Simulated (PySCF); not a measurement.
**Si2GeH6O2**

The system: Si2GeH6O2, a silylene (divalent Si1, bonded to 2 O); neutral, singlet. The structure, one conformer, was relaxed in the gas phase by PBE0-D3(BJ)/def2-SVP. No frequency run checks that it is a minimum.

SMILES: [SiH3]O[Si][O][GeH3]

```csv
atom,x (Å),y (Å),z (Å)
Si1,0.356,-1.374,-1.228
O2,0.952,-0.128,-0.263
Si3,2.335,0.696,0.170
O4,-1.255,-1.276,-0.873
Ge5,-2.198,-0.182,0.201
H6,3.513,0.197,-0.603
H7,2.583,0.501,1.627
H8,2.144,2.148,-0.111
H9,-1.721,-0.377,1.648
H10,-2.000,1.269,-0.265
H11,-3.659,-0.624,0.031
```

Shieldings: GIAO PBE0/pcSseg-2. Shifts are against computed references at the same level: H TMS (σ 31.24 ppm), Si TMS (σ 341.3 ppm). Core levels by delta-SCF with SCAN, pcX-2 on the ionised atom and pcseg-1 elsewhere, spin-free X2C (2p3/2 is the spin-free 2p value less a third of a first-order spin-orbit splitting); from the vacuum level, for chosen atoms.

(1) Give the shieldings and core levels atom by atom.

(2) By CAM-B3LYP/def2-SVPD (TDDFT singlets, Tamm-Dancoff triplets, ionisation by delta-SCF), where does absorption start, and what does vertical ionisation take?

## Answers

(1) 
```tsv
atoms	bonded to	σ (ppm)	δ (ppm)	core level (eV)
Si1	2 O	281.8	59.5	2p3/2 107.62
O2	2 Si	137.2	-	1s 537.73
Si3	1 O + 3 H	388.9	-47.6	2p3/2 107.54
O4	1 Ge + 1 Si	162.2	-	1s 537.34
Ge5	1 O + 3 H	1452.8	-	-
H6 H7 H8	1 Si	26.13	5.12	-
H9 H10 H11	1 Ge	26.10	5.15	-
```

Values are those of this one static structure, with the three H of a rotating XH3 group averaged; atoms that internal rotation interchanges would show their mean in an NMR spectrum.

(2) The lowest singlet lies at 5.07 eV (f 0.098), the strongest of the first 6 at 7.08 eV (f 0.254), the lowest triplet at 3.06 eV; vertical ionisation takes 9.30 eV.

Shieldings and excitations lack spin-orbit coupling, which matters at and next to atoms heavier than Zn.

Run times: 3 timed runs behind this (inputs of 11 atoms) needed 24 to 67 s of wall time each, on one thread of Arm Neoverse V1. Of these: PBE0/pcSseg-2 NMR shielding, 51 s; TDDFT CAM-B3LYP/def2-SVPD, 67 s. This isn't a like-for-like benchmark. The hosts were shared with other jobs, which can slow a run.
